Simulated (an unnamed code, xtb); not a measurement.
One start relaxed at several levels (xtb for GFN2-xTB, else the unnamed code in def2-TZVP; the unnamed code runs restricted): ScF3, start shape: pyramidal, angles summing to 284°.

```xyz
4

Sc     0.2817     0.5972     0.6286
F     -0.1966     1.2321    -1.5232
F     -1.6423    -0.6244     0.8885
F      1.5572    -1.2049     0.0061
```
Charge 0, spin multiplicity 1.

Bonds are judged by distance (1.2 times the sum of covalent radii, 1.32 for bridging hydrogen, 1.5 where pieces are held stiffly; atoms across a flat four-ring of two O, N, S or halogen bridges, and doubly bridged s-block atoms, are not joined).

| level | first stationary point | lowering from it (kcal/mol) | final structure | point group | F–Sc bonds (Å) | lowest mode (cm⁻¹) | rough cost (core-s, shared machine) |
|---|---|---|---|---|---|---|---|
| GFN2-xTB | minimum | 0.0 | same bonds, trigonal planar | D3h | 1.756 | 111 | - |
| PBE-D3(BJ) | minimum | 0.0 | same bonds, trigonal planar | D3h | 1.851 | 69 | 50 |
